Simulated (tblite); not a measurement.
Compound: C5H14BOP.
Structure used (GFN2-xTB), in Å, numbered top down from 1:
```xyz
22
C5H14BOP angstrom
B      2.4419    0.1982   -1.1169
P      0.8068    0.0936   -0.1244
C      0.9271    0.3137    1.6973
C     -0.5077    1.2878   -0.6247
C     -1.8947    0.9347   -0.0867
O     -2.3203   -0.3559   -0.4498
C     -1.5887   -1.3834    0.1728
C     -0.1426   -1.4771   -0.3148
H      2.1220    0.0291   -2.2529
H      2.8688    1.2899   -0.8999
H      3.1279   -0.6734   -0.6800
H     -0.0326    0.2450    2.2049
H      1.5988   -0.4505    2.0856
H      1.3710    1.2892    1.8902
H     -0.5267    1.2776   -1.7177
H     -0.2173    2.2891   -0.2994
H     -1.9190    1.0422    1.0091
H     -2.6392    1.6129   -0.5139
H     -2.1223   -2.3056   -0.0753
H     -1.6166   -1.2526    1.2661
H     -0.1320   -1.7102   -1.3827
H      0.3849   -2.2750    0.2123
```

All values are computed: GFN2-xTB (tblite) harmonic vibrations without scaling, gas phase. This tight-binding method is rough: wavenumbers can miss measured ones by several per cent, in bad cases by 10 to 20. Modes of hydrogen on boron can be 10 to 20 % off. One conformer, not necessarily the lowest.

Harmonic wavenumbers (cm⁻¹): 102.4, 106.1, 119.8, 163.9, 164.5, 185.4, 232.1, 251.2, 317.2, 382.1, 405.2, 524.2, 565.1, 686.4, 693.6, 726.6, 732.1, 768.3, 772.8, 846.7, 869.2, 871.4, 912.5, 968.3, 976.9, 1016.1, 1047.0, 1088.3, 1094.3, 1135.3, 1144.8, 1182.5, 1210.7, 1212.0, 1240.1, 1265.1, 1291.2, 1313.3, 1328.0, 1340.7, 1415.8, 1419.0, 1428.3, 1441.7, 1465.8, 1472.3, 2427.7, 2427.9, 2439.8, 2852.8, 2854.7, 2956.8, 2957.1, 2958.5, 2961.8, 2965.4, 2967.7, 3005.2, 3008.2, 3011.1.

A = 2602, B = 1301, C = 1219 MHz; mass 132.088 u (most abundant isotopes); point group Cs, symmetry number 1.

What is the zero-point energy?

Half the sum of the wavenumbers: 39846 cm⁻¹ = 113.92 kcal/mol.

Give the ideal-gas entropy at 400 K and 1 bar in the rigid-rotor, harmonic-oscillator model (classical rotation).

Translation 42.03, rotation 29.62, vibration 39.90: S = 111.6 cal/(mol K).

And Cp and H(400 K) − H(0)?

Cp = 53.37 cal/(mol K), of which vibrations give 45.42 (their classical limit is 60 R = 119.2); H(400 K) − H(0) = 11.99 kcal/mol without the zero-point energy, 8.81 from vibrations.

How do the functions run with temperature in this model?

```json
{"T (K)": "50", "S (cal/(mol K))": "56.5", "Cp (cal/(mol K))": "12.0", "H − H(0) (kcal/mol)": "0.45", "G − H(0) (kcal/mol)": "-2.37", "ln q(vib)": "0.16"}
{"T (K)": "100", "S (cal/(mol K))": "67.2", "Cp (cal/(mol K))": "19.1", "H − H(0) (kcal/mol)": "1.24", "G − H(0) (kcal/mol)": "-5.48", "ln q(vib)": "1.05"}
{"T (K)": "298.15", "S (cal/(mol K))": "97.7", "Cp (cal/(mol K))": "41.3", "H − H(0) (kcal/mol)": "7.16", "G − H(0) (kcal/mol)": "-21.97", "ln q(vib)": "6.20"}
{"T (K)": "373.15", "S (cal/(mol K))": "108.0", "Cp (cal/(mol K))": "50.3", "H − H(0) (kcal/mol)": "10.60", "G − H(0) (kcal/mol)": "-29.68", "ln q(vib)": "8.25"}
{"T (K)": "500", "S (cal/(mol K))": "124.6", "Cp (cal/(mol K))": "63.6", "H − H(0) (kcal/mol)": "17.86", "G − H(0) (kcal/mol)": "-44.44", "ln q(vib)": "11.78"}
{"T (K)": "750", "S (cal/(mol K))": "154.2", "Cp (cal/(mol K))": "82.3", "H − H(0) (kcal/mol)": "36.28", "G − H(0) (kcal/mol)": "-79.39", "ln q(vib)": "18.69"}
{"T (K)": "1000", "S (cal/(mol K))": "179.7", "Cp (cal/(mol K))": "94.6", "H − H(0) (kcal/mol)": "58.50", "G − H(0) (kcal/mol)": "-121.21", "ln q(vib)": "25.27"}
```

q(vib) and H(0) count from the zero-point level.

Blend soft modes into free rotors: weight 1/[1 + (100 cm⁻¹/ν̃)⁴] for the oscillator and the rest for a rotor with moment μB/(μ + B), μ = h/(8π²ν), B = 10⁻⁴⁴ kg m². What vibrational entropy results?

38.78 cal/(mol K) in place of 39.90, which changes −T·S at 400 K by +0.45 kcal/mol.

Which modes carry the vibrational entropy at 400 K?

102.4 cm⁻¹: 3.98; 106.1 cm⁻¹: 3.91; 119.8 cm⁻¹: 3.68; 163.9 cm⁻¹: 3.07; 164.5 cm⁻¹: 3.06; 185.4 cm⁻¹: 2.83 cal/(mol K); the other 54 give 19.38 together.

What must be added to the electronic energy to get the Gibbs energy at 400 K and 1 bar?

ZPE + [H(400 K) − H(0)] − T·S = 113.92 + 11.99 − 44.62 = 81.29 kcal/mol.

Hindered rotation and anharmonicity are outside this model. Other conformers, if any are populated, would add a mixing term that is left out.

On Arm Neoverse V1, one thread, no GPU, shared host, this took 0.95 s. The figure is for the frequency step alone.
